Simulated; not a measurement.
Removal energies from the nobelium ion No8+, [Rn] 5f(5/2: 6, 7/2: 2), by Delta-SCF beside the eigenvalue of the level emptied. Method: Dirac Kohn-Sham, PBE, spin-unpolarised, spherical densities, finite nucleus; Fermi nuclear charge, rms radius of each element as measured or else 0.836 A^(1/3) + 0.57 fm; computed with a radial shooting solver on a logarithmic mesh with Libxc functionals. Sub-shells are occupied by j as written (lower j first in brackets).

removed from                         final configuration  Delta-SCF (eV)  -eigenvalue (eV)
6p3/2         [Hg] 5f(5/2: 6, 7/2: 2) 6p(1/2: 2, 3/2: 3)          139.29            131.24
5f7/2                            [Rn] 5f(5/2: 6, 7/2: 1)          143.23            132.14
5f5/2                            [Rn] 5f(5/2: 5, 7/2: 2)          146.46            135.24
6p1/2         [Hg] 5f(5/2: 6, 7/2: 2) 6p(1/2: 1, 3/2: 4)          164.44            155.45

Cost: 5 timed runs behind this took 0.24 s of wall time each, on one thread (processor not recorded).
